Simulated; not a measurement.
Task: The mean radii <r> (bohr) of the occupied orbitals of an atom or ion are listed with their occupations. Calculated with a radial shooting solver on a logarithmic mesh with Libxc functionals: non-relativistic Kohn-Sham, PBE, spin-polarised, spherical densities, point nucleus.

| orbital | occ. | <r> |
|---|---|---|
| 1s down | 1 | 0.01801 |
| 1s up | 1 | 0.01801 |
| 2s up | 1 | 0.07568 |
| 2s down | 1 | 0.07568 |
| 2p up | 3 | 0.06390 |
| 2p down | 3 | 0.06390 |
| 3s up | 1 | 0.1891 |
| 3s down | 1 | 0.1889 |
| 3p up | 3 | 0.1798 |
| 3p down | 3 | 0.1796 |
| 3d up | 5 | 0.1565 |
| 3d down | 5 | 0.1563 |
| 4s up | 1 | 0.3914 |
| 4s down | 1 | 0.3920 |
| 4p up | 3 | 0.3896 |
| 4p down | 3 | 0.3904 |
| 4d up | 5 | 0.3822 |
| 4d down | 5 | 0.3831 |
| 4f up | 5 | 0.3581 |

Name the element and its charge. Open shells, if any, are filled with parallel spins first.

Result: Z = 84, polonium, charge +33: Po33+ in [Kr] 4d10 4f5. The 1s radius gives Z: for a bare nucleus <r> = 1.5/Z, 0.01786 bohr for Z = 84, and screening makes it slightly larger (0.01801 here). The occupations add up to 51, and the charge is Z minus that.

Run time: the calculation behind this took 0.15 s of wall time on one thread (processor not recorded).
